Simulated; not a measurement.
The numbers below are computed, except where a source is named.
The osmium ion Os13+, 63 electrons, occupied as [Kr] 4d9 4f14 5s2 5p2 (not the ground configuration).

Code: a radial shooting solver on a logarithmic mesh with Libxc functionals. Model: scalar-relativistic Kohn-Sham, PBE, spin-polarised, spherical densities, finite nucleus; open shells are filled with parallel spins first (spin-orbit coupling, left out, can overturn this in heavy ions); Fermi nuclear charge, rms radius 5.4126 fm.

Energy parts (hartree):
part                       energy
total                 -17187.4083
kinetic                19048.6193
electron-nucleus      -41992.7782
Hartree                 6085.3790
exchange-correlation    -328.6284

Orbitals (lengths in bohr, moments of r in powers of bohr; <r^-3> diverges for s and p1/2):
orbital,occ.,eigenvalue (hartree),<r^-3>
1s up,1,-2723.727,-
1s down,1,-2723.715,-
2s up,1,-482.4899,-
2s down,1,-482.4556,-
2p up,3,-421.5322,21900
2p down,3,-421.4994,21910
3s up,1,-119.5332,-
3s down,1,-119.5139,-
3p up,3,-101.6225,4943
3p down,3,-101.6006,4942
3d up,5,-81.61572,627.6
3d down,5,-81.58501,627.5
4s up,1,-32.57635,-
4s down,1,-32.50667,-
4p up,3,-26.67187,1176
4p down,3,-26.60218,1176
4d up,5,-19.33127,130.1
4d down,4,-19.25893,130.2
5s up,1,-11.80740,-
5s down,1,-11.67101,-
4f up,7,-11.11019,24.81
4f down,7,-11.03621,24.96
5p up,2,-10.01355,260.9
5p down,0,-9.87484,261.0

The highest occupied level is 5p up at -272.48 eV. The spin density at the nucleus is -14.035 e/bohr^3 (1s -5.082, 2s -4.999, 3s 2.742, 4s 2.315, 5s -9.010). Spin moment in Bohr magnetons: 3. The electron density at the nucleus is 1.79e+06 e/bohr^3 (large components only). The density falls to 0.001 e/bohr^3 at r = 2.06 bohr.

Cost: the run behind this needed 0.33 s of wall time on one thread (processor not recorded).
